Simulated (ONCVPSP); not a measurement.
**Ag: ONCV pseudisation with PBE, scalar-relativistic reference atom.**

The input file (ONCVPSP 4.0.1):

```
# ATOM AND REFERENCE CONFIGURATION
# atsym  z   nc   nv     iexc    psfile
  Ag 47.00    7    3        4      upf
#
#   n    l    f
    1    0    2.00
    2    0    2.00
    2    1    6.00
    3    0    2.00
    3    1    6.00
    3    2   10.00
    4    0    2.00
    4    1    6.00
    4    2   10.00
    5    0    1.00
#
# PSEUDOPOTENTIAL AND OPTIMIZATION
# lmax
    2
#
#   l,   rc,      ep,       ncon, nbas, qcut
    0    1.35    0.00    3    8    3.90
    1    1.65    0.00    4    9    7.60
    2    1.35    0.00    3    6    6.80
#
# LOCAL POTENTIAL
# lloc, lpopt,  rc(5),   dvloc0
    0    5    1.35    0.00
#
# VANDERBILT-KLEINMAN-BYLANDER PROJECTORs
# l, nproj, debl
    0    0    2.30
    1    2    3.70
    2    2    2.60
#
# MODEL CORE CHARGE
# icmod, fcfact, rcfact
    3    3.00    1.35
#
# LOG DERIVATIVE ANALYSIS
# epsh1, epsh2, depsh
   -4.00    5.00    0.02
#
# OUTPUT GRID
# rlmax, drl
    6.00    0.01
#
# TEST CONFIGURATIONS
# ncnf
    4
# nvcnf
#   n    l    f
    3
    4    1    6.00
    4    2   10.00
    5    0    0.00
#
    3
    4    1    6.00
    4    2    9.00
    5    0    0.00
#
    3
    4    1    6.00
    4    2    8.00
    5    0    0.00
#
    3
    4    1    6.00
    4    2    9.00
    5    0    1.00
#
```

Command:

```bash
oncvpsp.x < Ag.dat > Ag.out
```

Resulting log (shortened: citation, most of the input echo, consistency checks and plot data are left out):

```
ONCVPSP  (Optimized Norm-Conservinng Vanderbilt PSeudopotential)
scalar-relativistic version 4.0.1

#   n    l    f        energy (Ha)
    1    0    2.00    -9.3087679E+02
    2    0    2.00    -1.3705765E+02
    2    1    6.00    -1.2293436E+02
    3    0    2.00    -2.5126150E+01
    3    1    6.00    -2.0487494E+01
    3    2   10.00    -1.3173800E+01
    4    0    2.00    -3.4930888E+00
    4    1    6.00    -2.1523078E+00
    4    2   10.00    -2.7354493E-01
    5    0    1.00    -1.6188004E-01

Reference configufation results
  iterations    31
  all-electron total energy (Ha)   -5.31603482D+03

Begin loop to  construct optimized pseudo wave functions
and semi-local pseudopoentials for all angular momenta

Calculating optimized projector #   1

 for l=   0

    Fraction of norm inside rc  0.033489
    Optimizing pswf for qcut=   3.90 a_B^-1,  ecut=   7.59 Ha
    Residual kinetic energy error=  1.26D-03 Ha
 ERROR pspot:  first pseudo wave function has node,          program will stop
 ERROR pspot: try changing psp parameters for this l
```

The run stopped because the optimised pseudo-wave of the first projector has a node, so the radial equation cannot be inverted for a potential.

The run took about 0.44 s on one core of a shared server CPU.
